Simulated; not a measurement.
Coupled-cluster diagnostics for TiSi₅.

Geometry of the singlet (r2SCAN-D4/def2-SVP):

```xyz
6

Ti    1.4285   -1.2036   -0.0291
Si   -0.2079    0.2346    1.2577
Si   -1.0395    1.9743   -0.1814
Si   -0.8220   -1.9422    0.5077
Si    1.2715    1.1440   -0.4405
Si   -0.6306   -0.2071   -1.1144
```

Correlated methods freeze 30 core orbitals; core or outer-core shells of Ti are correlated, in sets that lack core-valence functions. The structure comes from a short search, and lower isomers may exist.

Task: Estimate the CCSD(T) correlation energy, the shares of MP2 and (T), T1 and the reference's ⟨S²⟩ for: charge 0, singlet, own geometry in def2-TZVP; and the rough time on 4 threads of Arm Neoverse V1 on a shared host.

Result: 
```tsv
state	basis	correlation (eV)	MP2 share (%)	(T) share (%)	T1	⟨S²⟩ (pure)	wall time	remarks
charge 0, singlet, own geometry	def2-TZVP	-29.238	93.0	9.7	0.072	0.00 (0.00)	2.2 min	large T1 (0.072), restricted SCF unstable
```
Customary marks for T1 are 0.02 (closed shells), 0.045 (open shells) and about 0.05 (3d metals). T1 exceeds 0.02 in 1 of 1 rows and 0.045 in 1; the higher it lies, the less the single-reference result can be trusted.
